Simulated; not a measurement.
Two isomers of C3H7FOSi: A = `C[Si]1(F)CCO1`, B = `C=C[SiH](F)OC`.

Gas-phase electronic energies from the program, PBE0-D4/def2-TZVP geometries. CBS: MP2 limit from def2 TZ/QZ plus the TZ coupled-cluster correction, frozen cores. Functionals use def2-TZVPP. B3LYP here is the variant with VWN-RPA as its local correlation; programs differ in this. One conformer a species, not always the lowest.

A:

```xyz
13

C    -1.635   -0.946    0.844
Si    0.011   -0.698    0.048
F     0.496   -2.136   -0.453
C     0.394    0.694   -1.130
C     1.399    1.081   -0.023
O     1.150    0.059    0.979
H    -2.338   -1.416    0.153
H    -2.054    0.007    1.175
H    -1.534   -1.597    1.717
H     0.852    0.427   -2.081
H    -0.389    1.433   -1.298
H     1.209    2.064    0.413
H     2.441    1.028   -0.344
```

B:

```xyz
13

C     1.377   -1.160   -0.846
C     0.685   -1.398    0.266
Si   -0.014   -0.040    1.311
F    -1.406   -0.574    1.894
O    -0.241    1.324    0.456
C    -1.112    1.474   -0.645
H     1.803   -1.958   -1.447
H     1.550   -0.148   -1.203
H     0.547   -2.432    0.577
H     0.834    0.334    2.460
H    -2.147    1.572   -0.307
H    -0.830    2.382   -1.181
H    -1.046    0.626   -1.335
```

Which is lower in electronic energy at CCSD(T)/CBS, and by how much? (Best estimate.)

The program gave: A, by 67.3 kJ/mol.

Give E(B) − E(A) in kJ/mol with MP2/def2-TZVPP, CCSD/def2-TZVPP, r2SCAN-D4, HF/def2-TZVPP, B3LYP, B3LYP-D4, CCSD(T)/def2-TZVPP. (An estimate is asked.)

The calculation gave: MP2/def2-TZVPP 77.9, CCSD/def2-TZVPP 66.4, r2SCAN-D4 80.1, HF/def2-TZVPP 39.2, B3LYP 57.2, B3LYP-D4 56.7, CCSD(T)/def2-TZVPP 67.5. None reverses the order clearly.

Largest T1 diagnostic: 0.012.

From PBE to PBE0 (25 % exact exchange), in def2-TZVPP and without D4, E(B) − E(A) moves by +5.4 kJ/mol. In def2-TZVPP, CCSD(T) changes the Hartree–Fock value by +28.3 kJ/mol (the triples alone add +1.1 kJ/mol) and MP2 changes it by +38.7 kJ/mol.

Wall-clock times of runs on species here (13 atoms): r2SCAN-D4/def2-TZVPP single point (2 runs), 2.5 to 7 s each; PBE0-D4/def2-TZVPP single point (2 runs), 2.2 to 8.5 s each; B3LYP-D4/def2-TZVPP single point (2 runs), 2 to 11 s each; CCSD(T)/def2-TZVPP single point (2 runs), 6 to 8.5 s each; PBE0-D4/def2-TZVP relaxation (2 runs), 12 to 30 s each. They ran on one NVIDIA H100 GPU, with 2 threads of AMD EPYC 7R13. The hosts and some GPUs were shared with other jobs. The program was a development build.
